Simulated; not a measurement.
Reactions of B₂H₅N, SMILES `BNB`.

Gas-phase electronic energies from the program, PBE0-D4/def2-TZVP geometries. CCSD(T)/CBS is the MP2 limit (def2-TZVPP, def2-QZVPP) plus CCSD(T) − MP2 in def2-TZVPP, frozen cores. This one scheme is used for every species, atoms too. Functionals use def2-TZVPP. No spin–orbit coupling; open shells (•) take unrestricted orbitals. For Br outer-core shells are correlated without core-valence functions, so the limit isn't a true one: a few kJ/mol of doubt a bond, and 10 to 20 or more in all where bonds break to atoms. Scalar relativity is left out up to krypton. Each species was taken in one conformer, which may not be the lowest. Close contacts that the SMILES don't draw, and that count in the energies: Br···B 2.28 Å in `BC(C)Br`.

| reaction | ωB97X-V (kJ/mol) |
| --- | --- |
| `BNB` + `C[SiH](O)F` → `BC[SiH](O)F` + `BN` | 84 |
| `BNB` + `[OH]`• → `B[N]B`• + H₂O | -60 |
| `BNB` + `C=CCl` → `BC(=C)Cl` + `BN` | 75 |
| `BNB` → H• + `B[N]B`• | 453 |
| `BNB` + `N=C(O)[SiH3]` → `B/N=C(/O)[SiH3]` + `BN` | -6 |
| `BNB` + `OB[SiH2][AlH2]` → `BOB[SiH2][AlH2]` + `BN` | -11 |
| `BNB` + `OBF` → `BOBF` + `BN` | -12 |
| `BNB` + `[CH3]`• → `B[N]B`• + CH₄ | -18 |
| `BNB` + `F[C](F)F`• → `B[N]B`• + `FC(F)F` | -14 |
| `BNB` + `CCBr` → `BC(C)Br` + `BN` | 82 |

(1) Give the CCSD(T)/CBS values in the same order. (An estimate is asked.)

Largest T1 diagnostic: 0.024, for `B[N]B`•.

## Answers

(1) Computed: 85, -61, 75, 469, -5, -10, -11, -3, -10, 77 kJ/mol.

Wall-clock times of runs on species here (2 to 12 atoms): PBE0-D4/def2-TZVPP single point (21 runs), 0.2 to 3.2 s each; PBE0-D4/def2-TZVP relaxation (21 runs), 0.8 s to 2.9 min each; MP2/def2-QZVPP single point (13 runs), 5.5 to 26 s each; PBE0-D4/def2-TZVP vibrational analysis (20 runs), 0.8 s to 2.3 min each. They ran on 2 to 4 threads of various AMD EPYC, Arm Neoverse and Intel Xeon processors (where recorded). Some hosts were shared with other jobs. The program was a development build.
